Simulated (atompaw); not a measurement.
# PBEsol PAW (atompaw) dataset for tellurium, scalar-relativistic all-electron reference.

atompaw 4.2.0.5 input, output lines left out:

```
Te 52
GGA-PBESOL scalarrelativistic loggrid 1500 logderivrange -6 5 276
5 5 4 0 0 0
5 1 3
0 0 0
c
c
c
c
v
c
c
c
v
c
v
2
1.95 1.50 1.85 1.75
y
-1.2
n
y
0.05
n
y
-1.9
n
bloechl gaussian
3 0 troulliermartins
```

All-electron outer shells of the reference configuration (PBEsol, scalar-relativistic, ld1.x):

```json
{"shell": "4p", "level (eV)": "-123.30", "outermost node (bohr)": "0.38", "outermost maximum (bohr)": "0.74"}
{"shell": "4d", "level (eV)": "-50.63", "outermost node (bohr)": "0.36", "outermost maximum (bohr)": "0.81"}
{"shell": "5s", "level (eV)": "-23.51", "outermost node (bohr)": "0.91", "outermost maximum (bohr)": "1.77"}
{"shell": "5p", "level (eV)": "-13.72", "outermost node (bohr)": "1.00", "outermost maximum (bohr)": "2.11"}
```

(1) Is a potential produced?

Answers

(1) No. atompaw 4.2.0.5 stopped with "atompaw: The overlap operator has at least one negative eigenvalue!": the overlap operator built from these waves and projectors is not positive definite.

The atompaw run behind this lasted 1.3 s of wall time on one thread (processor not recorded).
